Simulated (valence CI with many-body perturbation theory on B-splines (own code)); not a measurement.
## E1 line list for Ds28+

Method: relativistic CI+MBPT: four valence electrons over a frozen Dirac-Fock core [Xe] 4f14 5d10, a basis of 7 s, 7 p, 7 d, 7 f, 4 g, 2 h functions for each j, with the one-electron correlation potential Σ1, the two-electron term Σ2, the three-electron term Σ3, Breit, model QED; selected CI, second order for the rest, scaled by the run's own slope (own B-spline code, finite nucleus).

The last digits are not significant, and no measured levels were compared; by estimate large intervals hold to a few tenths of a per cent, small ones and those within an open d or f shell to about a per cent. The start configuration was taken from a lighter ion of the sequence.

Lines 51 to 100 of 563 in falling wavelength, among levels below 35.922 eV, chosen from the strongest by gf and those to the six lowest levels. Wavelengths and rates use the calculated energies. Electric multipoles are in the length gauge, E1 and E2 with the static RPA response of the core. Weak lines are less certain than strong ones. Lines between different terms over intervals too small for the method are left out, as are lines whose strength nearly cancels. Where a level lies close to another of its J and parity, the split of strength between their lines is uncertain. The highest levels of a list are the least certain.

Levels are named by their leading jj configuration (3d3/2^4 stands for four electrons in 3d with j = 3/2), which in mixed levels can hold well under half, so a name can repeat and another be missing. Letters in brackets count levels of one name in rising energy.

```csv
λ vac (nm),Upper,Lower,A (s⁻¹),log gf,Branch %
285.9,(5f5/2 5f7/2^3) J=8 [b],(5f5/2 5f7/2^2 6s) J=8 [b],2.39e+03,-4.30,5.6
285.3,(5f5/2^2 5f7/2 6s) J=6 [c],(5f5/2^3 5f7/2) J=5 [b],8.97e+03,-3.85,54.6
283.7,(5f5/2^2 5f7/2 6s) J=2 [b],(5f5/2^3 5f7/2) J=3 [a],4.54e+03,-4.56,10.7
282.8,(5f5/2^2 5f7/2 6s) J=5 [c],(5f5/2^3 5f7/2) J=5 [b],3.80e+03,-4.30,10.9
280.3,(5f5/2^2 5f7/2 6s) J=4 [c],(5f5/2^3 5f7/2) J=3 [b],2.35e+03,-4.60,6.3
279.3,(5f5/2 5f7/2^2 6s) J=5 [c],(5f5/2^2 5f7/2^2) J=4 [b],5.34e+03,-4.16,4.0
278.5,(5f5/2 5f7/2^2 6s) J=4 [g],(5f5/2^2 5f7/2^2) J=5 [e],6.25e+03,-4.18,1.6
274.4,(5f5/2 5f7/2 6s^2) J=6,(5f5/2^2 5f7/2 6s) J=5 [d],3.03e+03,-4.35,7.1
273.0,(5f5/2 5f7/2^2 6s) J=4 [g],(5f5/2^2 5f7/2^2) J=3 [e],4.37e+03,-4.36,1.2
272.8,(5f7/2^3 6s) J=6,(5f5/2 5f7/2^3) J=6 [a],4.07e+03,-4.23,3.9
268.8,(5f5/2^2 5f7/2^2) J=6 [b],(5f5/2^2 5f7/2 6s) J=6 [b],1.80e+03,-4.60,15.4
268.5,(5f7/2^3 6s) J=5 [b],(5f7/2^2 6s^2) J=6,2.24e+03,-4.57,0.7
268.3,(5f5/2^2 5f7/2 6s) J=8,(5f5/2^3 5f7/2) J=8,3.97e+03,-4.14,65.4
261.0,(5f5/2^3 5f7/2) J=6 [b],(5f5/2^2 5f7/2 6s) J=5 [a],4.54e+03,-4.22,36.4
259.2,(5f5/2^2 5f7/2 6s) J=4 [c],(5f5/2^3 5f7/2) J=3 [a],3.08e+03,-4.55,8.3
258.5,(5f5/2^3 6s) J=2 [b],(5f5/2^4) J=2,1.14e+03,-5.24,99.8
256.9,(5f5/2^2 5f7/2^2) J=6 [f],(5f5/2 5f7/2^2 6s) J=6 [d],9.38e+03,-3.92,7.8
254.7,(5f5/2 5f7/2^2 6s) J=4 [c],(5f5/2^2 5f7/2^2) J=5 [a],4.44e+03,-4.41,2.5
252.4,(5f7/2^3 6s) J=4 [a],(5f5/2 5f7/2^3) J=5 [a],5.25e+03,-4.35,2.0
251.6,(5f5/2 5f7/2^3) J=6 [b],(5f5/2 5f7/2^2 6s) J=5 [c],2.75e+03,-4.47,1.2
251.4,(5f5/2 5f7/2^2 6s) J=3 [e],(5f5/2^2 5f7/2^2) J=3 [e],1.07e+04,-4.15,1.3
250.7,(5f5/2^2 5f7/2 6s) J=4 [d],(5f5/2^3 5f7/2) J=4 [b],1.31e+04,-3.95,22.9
249.5,(5f7/2^2 6s^2) J=2,(5f5/2 5f7/2^2 6s) J=3 [c],4.96e+03,-4.64,1.7
247.4,(5f5/2^2 5f7/2 6s) J=8,(5f5/2^3 5f7/2) J=7,2.05e+03,-4.50,33.7
244.1,(5f5/2^2 5f7/2 6s) J=4 [a],(5f5/2^3 5f7/2) J=5 [a],3.87e+02,-5.51,3.8
243.0,(5f5/2^2 5f7/2^2) J=6 [f],(5f5/2 5f7/2^2 6s) J=5 [d],3.44e+03,-4.40,2.9
241.8,(5f7/2^3 6s) J=8,(5f5/2^2 5f7/2^2) J=8 [c],2.72e+03,-4.39,4.0
241.6,(5f7/2^3 6s) J=8,(5f5/2 5f7/2^3) J=7 [a],1.74e+03,-4.59,2.5
239.7,(5f5/2 5f7/2^2 6s) J=6 [d],(5f5/2^2 5f7/2^2) J=7 [b],3.67e+03,-4.39,4.1
236.4,(5f5/2 5f7/2 6s^2) J=3,(5f5/2^2 5f7/2 6s) J=3 [b],4.84e+03,-4.55,8.1
235.7,(5f5/2^2 5f7/2^2) J=7 [b],(5f5/2^2 5f7/2 6s) J=6 [b],1.90e+03,-4.62,39.3
233.7,(5f5/2 5f7/2^2 6s) J=4 [d],(5f5/2^2 5f7/2^2) J=4 [b],3.99e+03,-4.53,4.6
228.7,(5f5/2^3 5f7/2) J=4 [a],(5f5/2^3 6s) J=4,7.50e+02,-5.28,18.5
226.5,(5f5/2^2 5f7/2 6s) J=7 [b],(5f5/2^3 5f7/2) J=8,7.31e+03,-4.07,72.9
226.0,(5f5/2 5f7/2^2 6s) J=3 [b],(5f5/2^2 5f7/2^2) J=3 [a],4.23e+03,-4.65,5.6
225.3,(5f5/2^2 5f7/2 6s) J=4 [b],(5f5/2^3 5f7/2) J=4 [a],8.08e+03,-4.26,9.1
224.3,(5f7/2^3 6s) J=3 [b],(5f7/2^2 6s^2) J=2,5.07e+03,-4.57,0.6
224.0,(5f5/2^2 5f7/2 6s) J=2 [c],(5f5/2^3 5f7/2) J=3 [b],1.69e+04,-4.20,56.5
223.8,(5f5/2^2 6s^2) J=2,(5f5/2^3 6s) J=2 [a],1.34e+04,-4.30,42.6
223.4,(5f5/2^2 5f7/2 6s) J=5 [d],(5f5/2^3 5f7/2) J=5 [b],6.69e+03,-4.26,22.3
222.7,(5f5/2 5f7/2 6s^2) J=3,(5f5/2^2 5f7/2 6s) J=4 [b],9.51e+03,-4.31,15.9
221.5,(5f5/2 5f7/2^2 6s) J=3 [d],(5f5/2^2 5f7/2^2) J=2 [d],6.38e+03,-4.48,1.7
219.3,(5f7/2^3 6s) J=3 [c],(5f5/2 5f7/2^3) J=3 [d],9.29e+03,-4.33,0.9
218.4,(5f5/2 5f7/2^2 6s) J=9,(5f5/2^2 5f7/2^2) J=8 [b],3.96e+03,-4.27,19.0
218.1,(5f5/2 5f7/2 6s^2) J=6,(5f5/2^2 5f7/2 6s) J=5 [c],3.19e+03,-4.53,7.5
217.7,(5f5/2^3 6s) J=3,(5f5/2^4) J=2,7.96e+03,-4.40,99.5
217.7,(5f5/2 5f7/2^2 6s) J=7 [b],(5f5/2^2 5f7/2^2) J=8 [a],3.19e+03,-4.47,4.8
217.4,(5f7/2^3 6s) J=7,(5f5/2 5f7/2^3) J=8 [a],3.70e+03,-4.41,2.5
216.6,(5f5/2 5f7/2 6s^2) J=6,(5f5/2^2 5f7/2 6s) J=6 [c],1.54e+04,-3.85,36.3
216.1,(5f5/2 5f7/2^3) J=4 [f],(5f5/2 5f7/2^2 6s) J=3 [e],4.28e+03,-4.57,0.6
```

Time and hardware: the calculation behind this took 3 min (wall time) on one thread of Intel Xeon at 2.3 GHz. The host was shared with other jobs.
